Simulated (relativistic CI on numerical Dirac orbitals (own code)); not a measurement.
Computed by Dirac-Coulomb-Breit CI, KLI orbitals optimised for each configuration, QED by a radiative potential, unscaled Slater integrals (own radial code, finite nucleus).

The strongest absorption lines from the ground level of an ion, among the configurations computed and to levels below about 1510 eV (vacuum wavelength in nm, gf): 1.6480 (0.19), 2.4406 (1.5), 2.9376 (3.4), 5.5138 (3.3), 7.6172 (0.061).

Which ion is it?
A. Rg41+
B. Rg43+
C. Bh39+
D. Rg45+

B. Rg43+ has 68 electrons and the ground level 5s²5p⁶ ¹S0; the strongest line goes to 5s²5p⁵5d ³D°1. The pattern of lines fixes the number of electrons, and along that sequence the line energies rise steadily with the charge (about as its square where n changes within one kind of shell, about linearly where n is kept but much faster in heavy ions where fine structure, which grows about as Z⁴, sets the gap, and irregularly where shells cross), which fixes Z. Configurations outside the model, such as inner-shell arrays, can give stronger lines. At this charge energies of transitions that change n are usually good to better than 1 %, and those within a shell (Δn = 0) to a few per cent.

LS names give the leading component of a level, which can be under half, so a name can repeat, a term be missing and a line seem to break the LS rules.

Run time: the calculation behind this took 0.99 s (wall time) on one thread of Intel Xeon 6975P-C (Granite Rapids). The host was shared with other jobs, which can slow a run.
